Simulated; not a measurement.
Isolated molecules relaxed with PBE0-D4/def2-TZVP; ΔE leaves out vibrations. CCSD(T)/CBS is the MP2 limit (def2-TZVPP, def2-QZVPP) plus CCSD(T) − MP2 in def2-TZVPP, frozen cores. Functionals use def2-TZVPP. One conformer a species, not always the lowest.

Consider the isomerisation: `[SiH3]C1=NCO1` → `NC1=C[SiH2]O1`.

Problem. Is it downhill or uphill in electronic energy at CCSD(T)/CBS, and by how much? (An estimate is asked.)

Solution. The calculation gave: Downhill: ΔE = -1.93 eV.

Problem. What do these levels give: ωB97X-V, B2PLYP, MP2/def2-TZVPP, SCS-MP2/def2-TZVPP, MP2/CBS(def2), CCSD/CBS(def2)? (Best estimate.)

Solution. Computed: ωB97X-V -1.87, B2PLYP -1.93, MP2/def2-TZVPP -1.99, SCS-MP2/def2-TZVPP -1.86, MP2/CBS(def2) -2.08, CCSD/CBS(def2) -1.98 eV.

Largest T1 diagnostic among the species: 0.015.

From PBE to PBE0 (25 % exact exchange), in def2-TZVPP and without D4, ΔE moves by −0.14 eV.

Wall times of runs on species here (10 atoms): PBE0-D4/def2-TZVPP single point (2 runs), 2.2 to 2.9 s each; PBE0-D4/def2-TZVP vibrational analysis, 2.3 min. They ran on 4 threads of Arm Neoverse V2 or virtual AMD Turin. The hosts were shared, and the program was a development build.
